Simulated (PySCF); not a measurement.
# The 15-electron isoelectronic series, non-relativistic

Calculated with PySCF 2.14 from differences of total energies of unrestricted determinants, without spin-orbit coupling. Each ion has its own even-tempered basis scaled to its charge (20s14p6d5f for the first); frozen: 1s2. Ionisation energies in eV.

| ion | configuration | UHF | MP2 (outer shells) | CCSD (outer shells) | CCSD(T) (outer shells) | LDA | PBE | PBE0 | NIST (with spin-orbit, Breit and QED) |
| --- | --- | --- | --- | --- | --- | --- | --- | --- | --- |
| S⁺ | [Ne] 3s2 3p3 (4S) | 22.743 | 23.215 | 23.129 | 23.142 | 23.407 | 23.319 | 23.387 | 23.338 |
| Ti⁷⁺ | [Ne] 3s2 3p3 (4S) | 168.21 | 168.78 | 168.64 | 168.64 | 169.00 | 168.92 | 169.03 | 170.5 ± 0.4 (s) |
| Zn¹⁵⁺ | [Ne] 3s2 3p3 (4S) | 535.23 | 535.78 | 535.57 | 535.56 | 536.05 | 536.06 | 536.19 | 540 ± 1 (s) |
| Sr²³⁺ | [Ne] 3s2 3p3 (4S) | 1096.8 | 1097.3 | 1097.0 | 1097.0 | 1097.5 | 1097.7 | 1097.8 | 1105 ± 4 (s) |
| Pd³¹⁺ | [Ne] 3s2 3p3 (4S) | 1852.2 | 1852.6 | 1852.2 | 1852.2 | 1852.9 | 1853.2 | 1853.3 | 1869 ± 7 (s) |
| Xe³⁹⁺ | [Ne] 3s2 3p3 (4S) | 2801.3 | 2801.6 | 2801.2 | 2801.2 | 2801.9 | 2802.3 | 2802.4 | 2811 ± 4 (t) |
| Sm⁴⁷⁺ | [Ne] 3s2 3p3 (4S) | 3943.9 | 3944.0 | 3943.5 | 3943.5 | 3944.3 | 3944.9 | 3945.0 | 3971 ± 4 (t) |
| Yb⁵⁵⁺ | [Ne] 3s2 3p3 (4S) | 5280.1 | 5280.1 | 5279.5 | 5279.5 | 5280.3 | 5281.1 | 5281.2 | 5339 ± 5 (t) |
| Pt⁶³⁺ | [Ne] 3s2 3p3 (4S) | 6809.7 | 6809.5 | 6808.9 | 6808.9 | 6809.7 | 6810.7 | 6810.8 | 6918 ± 19 (t) |
| Pu⁷⁹⁺ | [Ne] 3s2 3p3 (4S) | 10449.3 | 10449.0 | 10448.1 | 10448.1 | 10449.0 | 10450.3 | 10450.4 | 10730 ± 140 (t) |
| No⁸⁷⁺ | [Ne] 3s2 3p3 (4S) | 12559.3 | 12558.8 | 12557.8 | 12557.8 | 12558.8 | 12560.3 | 12560.4 | 12980 ± 250 (t) |
| Ds⁹⁵⁺ | [Ne] 3s2 3p3 (4S) | 14862.7 | 14862.0 | 14861.0 | 14861.0 | 14861.9 | 14863.6 | 14863.8 | 15500 ± 400 (t) |

(1) Interpolate the row of Rn⁷¹⁺.

Each ion has its own basis, so a series isn't perfectly smooth.

NIST values marked (s) are semi-empirical, (t) theoretical. Open shells are high-spin determinants of the terms that Hund's rules give; for the heavier ions, far from LS coupling, these are not the ground levels.

All relativistic terms are absent from the calculated values; where these lie close to NIST, scalar and spin-orbit shifts of opposite sign can cancel.

Answers

(1) configuration [Ne] 3s2 3p3 (4S); UHF 8532.7; MP2 (outer shells) 8532.6; CCSD (outer shells) 8531.9; CCSD(T) (outer shells) 8531.8; LDA 8532.6; PBE 8533.7; PBE0 8533.8; NIST (with spin-orbit, Breit and QED) 8710 ± 60 (t).
